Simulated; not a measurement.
Rf+, configuration [Rn] 5f14 6d2 7s1 (not the ground configuration). All-electron calculation, Dirac Kohn-Sham, PBE, spin-unpolarised, spherical densities, finite nucleus; open shells are shared between the two j in proportion to 2j + 1; Fermi nuclear charge, rms radius 5.95 fm (estimated from 0.836 A^(1/3) + 0.57 fm). Program: a radial shooting solver on a logarithmic mesh with Libxc functionals.

Spin-orbit splittings of the eigenvalues, e(l+1/2) - e(l-1/2), with zeta = 2 splitting/(2l+1) and mean radii in bohr:

shell  occ.  splitting (eV)  zeta (eV)  <r> j=l-1/2  <r> j=l+1/2
2p        6            7192       4794      0.03662      0.04863
3p        6            1709       1139       0.1130       0.1344
3d       10           317.5      127.0       0.1151       0.1211
4p        6           472.0      314.7       0.2575       0.2977
4d       10           81.68      32.67       0.2903       0.3016
4f       14           23.21      6.631       0.2826       0.2879
5p        6           126.4      84.29       0.5391       0.6223
5d       10           18.47      7.387       0.6731       0.7007
5f       14           2.983     0.8523       0.9291       0.9594
6p        6           20.39      13.60        1.261        1.538
6d        2           1.040     0.4159        2.416        2.608

Cost: the run behind this took 0.21 s of wall time on one thread (processor not recorded).
